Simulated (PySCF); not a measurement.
## Finite-field polarisability of Pd⁺ (palladium, charge +1)

[Kr] 4d9, 2D determinant. Computed with PySCF 2.14 in def2-TZVPPD with the def2 core potential (28 electrons), with scalar relativity through the core potential. Frozen: 4s2 4p6. Energy changes in a uniform field (μhartree):

```csv
axis,F (au),HF,MP2,CCSD,CCSD(T)
x,0.0051,-99.910,-106.630,-105.036,-106.812
x,0.0102,-400.262,-427.736,-421.305,-428.524
z,0.0048,-99.115,-105.623,-103.949,-105.911
z,0.0096,-396.687,-422.790,-416.079,-423.960
```

By symmetry the remaining axis equals x.

(1) Derive α along x at CCSD(T) from the two fields.

(2) And the mean polarisability at each level?

## Answers

(1) With ΔE = −αF²/2 − γF⁴/24, α = −(16 ΔE(F) − ΔE(2F))/(6F²) = 8.205 bohr³.

(2) The components xx, yy, zz at CCSD(T) are 8.205, 8.205, 9.191, the third axis being equal by symmetry to one of the two computed. Means: HF 7.986, MP2 8.516, CCSD 8.386, CCSD(T) 8.534 bohr³.
